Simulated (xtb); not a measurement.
C6H12N (SMILES C[C]=NC(C)(C)C), doublet, geometry from GFN2-xTB, atoms displaced at random by about 0.06 Å a coordinate; xtb 6.7.1 with GFN2-xTB.

This input is right and runs as meant.

Here is a job for xtb.
```
$ xtb mol.xyz --gfn 2 --chrg 0 --uhf 1 --opt --json

# file mol.xyz
19

C      2.97998975     0.21360705     0.17992027
C      1.55608115     0.58340297    -0.01339833
N      0.65464094    -0.45572120     0.10184099
C     -0.77429001    -0.14804074     0.04786440
C     -1.28730529    -0.84496349     1.24795904
C     -1.35824156    -0.74974678    -1.27473364
C     -1.27471144     1.38931363    -0.07755159
H      3.35836241     0.75840124    -0.76232528
H      3.24937669    -0.83735615    -0.01599269
H      3.39785988     0.85043414     0.93166768
H     -1.08877591    -1.80693474     1.25948997
H     -2.41880348    -0.70729088     1.31560923
H     -1.03268060    -0.38766691     2.22860180
H     -2.38340144    -0.77478112    -1.29352250
H     -0.97532282    -0.44946735    -2.08224499
H     -1.02140257    -1.94348829    -1.09828999
H     -0.75963275     1.90432990     0.81150302
H     -0.79511895     1.74987079    -0.93516235
H     -2.33920930     1.47228699    -0.08845570
```

It converges to -21.80408 Eh.

Edit:
```diff
-$ xtb mol.xyz --gfn 2 --chrg 0 --uhf 1 --opt --json
+$ xtb mol.xyz --gfn 2 --chrg 0 --uhf 1 --opt --charge=0 --json
```

What does the program do after this edit?

An option is misspelt. The program ignores the option; the run is otherwise unchanged.

Edit:
```diff
-$ xtb mol.xyz --gfn 2 --chrg 0 --uhf 1 --opt --json
+$ xtb mol.xyz --gfn 3 --chrg 0 --uhf 1 --opt --json
```

Predict the outcome of the edited job.

--gfn 3 names no method. The program accepts it and gives the same energy as the correct input, -21.80408 Eh, so here the slip does no harm.

Edit:
```diff
-$ xtb mol.xyz --gfn 2 --chrg 0 --uhf 1 --opt --json
+$ xtb mol.xyz --gfn 2 --chrg 0 --uhf 1 --opt --alpb ch2l2 --json
```

Predict the outcome of the edited job.

The solvent name is misspelt. The program stops before any SCF cycle: `-1- solv_model_loadInternalParam: solvent: 'ch2l2' is not parametrized`.
